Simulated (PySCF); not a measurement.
Isomers of C7H9PS, mass 156.016 u with the commonest isotopes. Theory: PBE0/pcSseg-1 in PySCF (dipole) on a GFN2-xTB geometry, gas phase. One conformer each, none proved a minimum here; rigid rotors.

**Question.** Order these by dipole moment, largest first.
A. `[CH3:1][S:2][c:3]1[cH:4][cH:5][c:6]([CH3:7])[cH:8][p:9]1` with C1–S2–C3–C4 180°
B. `[CH:1]#[C:2][CH2:3][P:4]1(=[S:5])[CH2:6][CH:7]=[CH:8][CH2:9]1` with C2–C3–P4–S5 179°
C. `[CH3:1][C:2]([CH3:3])=[P:4][c:5]1[cH:6][cH:7][s:8][cH:9]1` with C2–P4–C5–C6 -68°
D. `[CH3:1][c:2]1[p:3][cH:4][s:5][c:6]1[CH:7]1[CH2:8][CH2:9]1` with S5–C6–C7–C8 34°
E. `[CH3:1][S:2][c:3]1[cH:4][p:5][cH:6][cH:7][c:8]1[CH3:9]` with C1–S2–C3–C4 0°
F. `[CH2:1]=[C:2]([CH3:3])[PH:4][c:5]1[cH:6][cH:7][cH:8][s:9]1` with C1–C2–P4–C5 112°, C2–P4–C5–C6 117°

**Answer.** B (4.36 D), D (2.17 D), C (1.98 D), E (1.39 D), F (1.21 D), A (1.01 D).

**Question.** Order these by rotational constant B, largest first.
A. `[CH:1]#[C:2][CH2:3][P:4]1(=[S:5])[CH2:6][CH:7]=[CH:8][CH2:9]1` with C2–C3–P4–S5 179°
B. `[CH2:1]=[CH:2][CH2:3][PH:4][c:5]1[cH:6][cH:7][cH:8][s:9]1` with C1–C2–C3–P4 -108°, C2–C3–P4–C5 163°, C3–P4–C5–C6 111°
C. `[CH3:1][c:2]1[p:3][cH:4][s:5][c:6]1[CH:7]1[CH2:8][CH2:9]1` with S5–C6–C7–C8 34°
D. `[CH3:1][S:2][c:3]1[cH:4][p:5][cH:6][cH:7][c:8]1[CH3:9]` with C1–S2–C3–C4 0°
E. `[CH2:1]=[C:2]([CH3:3])[PH:4][c:5]1[cH:6][cH:7][cH:8][s:9]1` with C1–C2–P4–C5 112°, C2–P4–C5–C6 117°
F. `[cH:1]1[cH:2][c:3]([PH:4][CH:5]2[CH2:6][CH2:7]2)[cH:8][s:9]1` with C2–C3–P4–C5 -144°, C3–P4–C5–C6 -171°
G. `[CH3:1][S:2][c:3]1[cH:4][cH:5][c:6]([CH3:7])[cH:8][p:9]1` with C1–S2–C3–C4 180°

**Answer.** A (1077 MHz), C (985.0 MHz), D (960.3 MHz), E (807.4 MHz), G (725.0 MHz), F (646.1 MHz), B (626.9 MHz).

**Question.** Order these by rotational constant A, smallest first.
A. `[CH2:1]=[CH:2][CH2:3][PH:4][c:5]1[cH:6][cH:7][cH:8][s:9]1` with C1–C2–C3–P4 -108°, C2–C3–P4–C5 163°, C3–P4–C5–C6 111°
B. `[CH:1]#[C:2][CH2:3][P:4]1(=[S:5])[CH2:6][CH:7]=[CH:8][CH2:9]1` with C2–C3–P4–S5 179°
C. `[CH3:1][c:2]1[p:3][cH:4][s:5][c:6]1[CH:7]1[CH2:8][CH2:9]1` with S5–C6–C7–C8 34°
D. `[CH3:1][S:2][c:3]1[cH:4][p:5][cH:6][cH:7][c:8]1[CH3:9]` with C1–S2–C3–C4 0°
E. `[CH2:1]=[C:2]([CH3:3])[PH:4][c:5]1[cH:6][cH:7][cH:8][s:9]1` with C1–C2–P4–C5 112°, C2–P4–C5–C6 117°
F. `[CH3:1][C:2]([CH3:3])=[P:4][c:5]1[cH:6][cH:7][s:8][cH:9]1` with C2–P4–C5–C6 -68°
G. `[CH3:1][S:2][c:3]1[cH:4][cH:5][c:6]([CH3:7])[cH:8][p:9]1` with C1–S2–C3–C4 180°

**Answer.** B (1620 MHz), D (1829 MHz), C (2055 MHz), E (2193 MHz), A (2854 MHz), G (3015 MHz), F (3086 MHz).

```json
{"SMILES": "CSc1cpccc1C", "point group": "Cs", "Ia (u·Å²)": "276.27", "Ib (u·Å²)": "526.28", "Ic (u·Å²)": "796.20", "κ": "-0.45", "μa (D)": "1.33", "μb (D)": "0.38", "μc (D)": "0.01"}
{"SMILES": "CSc1ccc(C)cp1", "point group": "near Cs", "Ia (u·Å²)": "167.61", "Ib (u·Å²)": "697.04", "Ic (u·Å²)": "858.30", "κ": "-0.89", "μa (D)": "1.01", "μb (D)": "0.07", "μc (D)": "0.04"}
{"SMILES": "C=CCPc1cccs1", "point group": "C1", "Ia (u·Å²)": "177.10", "Ib (u·Å²)": "806.12", "Ic (u·Å²)": "905.29", "κ": "-0.94", "μa (D)": "0.64", "μb (D)": "0.42", "μc (D)": "0.81"}
{"SMILES": "C#CCP1(=S)CC=CC1", "point group": "Cs", "Ia (u·Å²)": "312.02", "Ib (u·Å²)": "469.06", "Ic (u·Å²)": "629.05", "κ": "-0.33", "μa (D)": "4.23", "μb (D)": "1.05", "μc (D)": "0.02"}
{"SMILES": "C=C(C)Pc1cccs1", "point group": "C1", "Ia (u·Å²)": "230.43", "Ib (u·Å²)": "625.91", "Ic (u·Å²)": "672.16", "κ": "-0.92", "μa (D)": "0.60", "μb (D)": "0.29", "μc (D)": "1.01"}
{"SMILES": "c1cc(PC2CC2)cs1", "point group": "C1", "Ia (u·Å²)": "170.39", "Ib (u·Å²)": "782.18", "Ic (u·Å²)": "916.36", "κ": "-0.92", "μa (D)": "0.31", "μb (D)": "0.31", "μc (D)": "0.96"}
{"SMILES": "Cc1pcsc1C1CC1", "point group": "Cs", "Ia (u·Å²)": "245.97", "Ib (u·Å²)": "513.09", "Ic (u·Å²)": "716.40", "κ": "-0.59", "μa (D)": "2.07", "μb (D)": "0.62", "μc (D)": "0.00"}
{"SMILES": "CC(C)=Pc1ccsc1", "point group": "C1", "Ia (u·Å²)": "163.79", "Ib (u·Å²)": "797.29", "Ic (u·Å²)": "857.50", "κ": "-0.96", "μa (D)": "0.59", "μb (D)": "1.82", "μc (D)": "0.50"}
```

Run times: 8 timed runs behind this (PBE0/pcSseg-1 NMR shielding; inputs of 18 atoms) needed 35 s to 2.4 min of wall time each (median 85 s), on one thread of Arm Neoverse N1 or Arm Neoverse V2 (where recorded). Some hosts were shared with other jobs.
